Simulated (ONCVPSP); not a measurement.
# titanium (Ti): excitation energies, all-electron against ONCV

titanium, optimised norm-conserving Vanderbilt (ONCV), made with ONCVPSP 4.0.1 (PBE, fully relativistic). Core [Ne], reference 3s2 3p6 3d2 4s1.5 4p0.5. Waves: 3s+4s: rc 1.65 bohr, ncon 4, nbas 7, qcut 5.5 1/bohr, 2 projectors; 3p+4p: rc 2.20 bohr, ncon 3, nbas 6, qcut 6.4 1/bohr, 2 projectors; 3d: rc 1.65 bohr, ncon 5, nbas 10, qcut 9.3 1/bohr, local. Local part: the d channel. Core correction: Teter function, fcfact 4.75, rcfact 1.7.

Open shells are filled in proportion to 2j + 1.

Energies are relative to the spin-unpolarised reference configuration 3s2 3p6 3d2 4s1.5 4p0.5; without spin polarisation the order of configurations can differ from experiment. Not all tests gave a result: 1 of 4 tests not solved or not reliable. The d channel is local and has no spin–orbit splitting in the pseudo-atom.

```json
{"valence configuration": "3s2 3p6 3d2 4s2 4p0", "charge": "0", "ΔE all-electron (eV)": "-1.519", "error AE − PS (meV)": "-0.2"}
{"valence configuration": "3s2 3p6 3d2 4s1 4p0", "charge": "+1", "ΔE all-electron (eV)": "5.828", "error AE − PS (meV)": "-0.1"}
{"valence configuration": "3s2 3p6 3d2 4s0 4p0", "charge": "+2", "ΔE all-electron (eV)": "19.400", "error AE − PS (meV)": "-4.6"}
```

Levels in the configuration 3s2 3p6 3d2 4s0 4p0:

| level | all-electron (eV) | pseudo (eV) |
| --- | --- | --- |
| 3s j=1/2 | -78.539 | -78.592 |
| 3p j=3/2 | -54.539 | -54.570 |
| 3p j=1/2 | -55.197 | -55.229 |
| 3d j=5/2 | -19.660 | -19.701 |
| 3d j=3/2 | -19.711 | -19.701 |

The ONCVPSP run behind this needed 5 s of wall time on one thread (processor not recorded).
